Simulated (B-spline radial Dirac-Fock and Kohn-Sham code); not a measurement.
## Scattering functions of Fr²³⁺

System: Fr²³⁺, [Kr] 4d10 4f14 5s2 5p2.

The run's input, task.json:

```json
{"items": [{
  "Z": 87,
  "q": 23,
  "cfg": [[1, 0, 2], [2, 0, 2], [2, 1, 6], [3, 0, 2], [3, 1, 6], [3, 2, 10], [4, 0, 2], [4, 1, 6], [4, 2, 10], [4, 3, 14], [5, 0, 2], [5, 1, 2]],
  "A": 223,
  "rrms": 5.6951,
  "do": ["scatter"],
  "s": [0.0, 0.05, 0.06, 0.07, 0.09, 0.11, 0.13, 0.16, 0.19, 0.23, 0.28, 0.34, 0.41, 0.49, 0.59, 0.71, 0.86, 1.04, 1.26, 1.52, 1.84, 2.22, 2.68],
  "pz": [0, 0.1, 0.2, 0.3, 0.4, 0.5, 0.6, 0.8, 1.0, 1.2, 1.4, 1.6, 1.8, 2.0, 2.5, 3.0, 4.0, 5.0, 7.0, 10.0, 15.0, 20.0, 30.0, 40.0, 60.0, 100.0],
  "hv_scatter": [5000, 10000, 20000, 30000, 50000, 100000, 200000, 500000]
}]}
```

Launch: `python xray_run.py task.json out`

Model: relativistic Hartree-Fock (Dirac-Fock) wave functions, averaged over the configuration. Program: an atomic code on a B-spline grid. f₀ is the Fourier transform of the spherical electron density, S the Waller-Hartree incoherent function, and s = sin θ/λ. The electron scattering factor follows from the Mott-Bethe formula f_e = 0.023934 Å⁻¹·(Z − f₀)/s².

| s (Å⁻¹) | f₀ | S | f_e (Å) |
| --- | --- | --- | --- |
| 0 | 64.000 | 0.000 | – |
| 0.05 | 63.849 | 0.134 | 221.635 |
| 0.06 | 63.783 | 0.192 | 154.353 |
| 0.07 | 63.705 | 0.261 | 113.783 |
| 0.09 | 63.514 | 0.429 | 69.396 |
| 0.11 | 63.277 | 0.636 | 46.925 |
| 0.13 | 62.994 | 0.881 | 33.997 |
| 0.16 | 62.489 | 1.313 | 22.916 |
| 0.19 | 61.888 | 1.816 | 16.649 |
| 0.23 | 60.951 | 2.583 | 11.786 |
| 0.28 | 59.580 | 3.665 | 8.371 |
| 0.34 | 57.684 | 5.090 | 6.070 |
| 0.41 | 55.203 | 6.846 | 4.527 |
| 0.49 | 52.129 | 8.882 | 3.476 |
| 0.59 | 48.119 | 11.373 | 2.673 |
| 0.71 | 43.338 | 14.215 | 2.073 |
| 0.86 | 37.765 | 17.530 | 1.593 |
| 1.04 | 31.978 | 21.187 | 1.218 |
| 1.26 | 26.346 | 25.198 | 0.914 |
| 1.52 | 21.524 | 29.373 | 0.678 |
| 1.84 | 17.681 | 33.918 | 0.490 |
| 2.22 | 14.954 | 38.631 | 0.350 |
| 2.68 | 12.742 | 43.210 | 0.247 |

f₀ starts at the number of electrons, 64, and has fallen to half at s ≈ 1.04 Å⁻¹. The sum of ⟨r²⟩ over the electrons is 8.197 bohr². For an ion f_e diverges as s goes to zero, because of the net charge.

Values without a named source are computed, but for edge energies of neutral atoms, which are taken from tables.
